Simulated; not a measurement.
Task: These are the eigenvalues of the occupied orbitals of an atom or ion with whole-number occupations (hartree). All-electron calculation, scalar-relativistic Kohn-Sham, PBEsol, spin-polarised, spherical densities, finite nucleus; Fermi nuclear charge, rms radius of each element as measured or else 0.836 A^(1/3) + 0.57 fm. Program: a radial shooting solver on a logarithmic mesh with Libxc functionals.

1s up: -5238.192
1s down: -5238.187
2s up: -1012.914
2s down: -1012.911
2p up: -814.5881
2p down: -814.5844
3s up: -262.9610
3s down: -262.9484
3p up: -208.9375
3p down: -208.9240
3d up: -167.9075
3d down: -167.8963
4s up: -70.67854
4s down: -70.66785
4p up: -53.09077
4p down: -53.08075
4d up: -37.46365
4d down: -37.45262
4f up: -21.65412
4f down: -21.63976
5s up: -16.86240
5s down: -16.82351
5p up: -11.22060
5p down: -11.17429
5d up: -5.87870
5d down: -5.82313
6s up: -3.06901
6s down: -2.97707
6p up: -1.73737
6p down: -1.64138
5f up: -1.04201
5f down: -0.96545
7s up: -0.64817
6f up: -0.12378

Which element is it, and in what charge state? The configuration may be excited. Open shells, if any, are filled with parallel spins first.

Result: Z = 100, fermium, charge +1: Fm+ in [Hg] 5f12 6p4 7s1 6f2. The list shows which subshells hold electrons but not how many an open one holds; the 1s level, -5238.2 hartree, gives Z - s = 102.4 by -(Z - s)^2/2, which with screening and relativity narrows Z to a few neighbours, and the depths of the outer levels then fix element, charge and occupations together.

Time and hardware: the calculation behind this took 0.38 s (wall time) on one thread (processor not recorded).
